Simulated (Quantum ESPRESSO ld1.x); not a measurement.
Results of a calculation; reference values are marked as such.
Input file for ld1.x (Quantum ESPRESSO 7.5):

```
 &input
    zed=87.0,
    iswitch=1,
    rel=0,
    dft='SLA-VWN',
    config='1s1',
    prefix='ld1',
    max_out_wfc=37,
    file_charge='ld1.rho',
 /
```

Command: `OMP_NUM_THREADS=1 ld1.x < ld1.in > ld1.out`

It prints (banner and zero overlaps left out):

```
     Program LD1 v.7.5 starts

     --------------------------- All-electron run ----------------------------

     atomic number is 87.00
     dft =SLA-VWN   lsd =0 sic =0 latt =0  beta=0.20 tr2=1.0E-14
     Exchange-correlation= SLA-VWN
                           (   1   2   0   0   0   0   0)
     mesh =2009 r(mesh) =  99.29467 a.u. xmin = -7.00 dx = 0.00800
     1 Ry =  13.60569312 eV

     n l     nl                  e(Ry)          e(Ha)          e(eV)
     1 0     1S 1( 1.00)     -7510.0129     -3755.0065   -102178.9311

     final scf error:  4.1E-17 reached in   8 iterations

     Etot =   -7551.971788 Ry,   -3775.985894 Ha, -102749.810619 eV

     Ekin =    7551.714484 Ry,    3775.857242 Ha,  102746.309825 eV
     Encl =  -15120.702238 Ry,   -7560.351119 Ha, -205727.634457 eV
     Eh   =      54.301672 Ry,      27.150836 Ha,     738.811879 eV
     Exc  =     -37.285705 Ry,     -18.642853 Ha,    -507.297866 eV
```

Run on one thread of a shared host, so times are rough (Intel(R) Xeon(R) Processor @ 2.60GHz): 0.23 s of CPU time, 0.92 s wall, 8 iterations on 2009 mesh points.
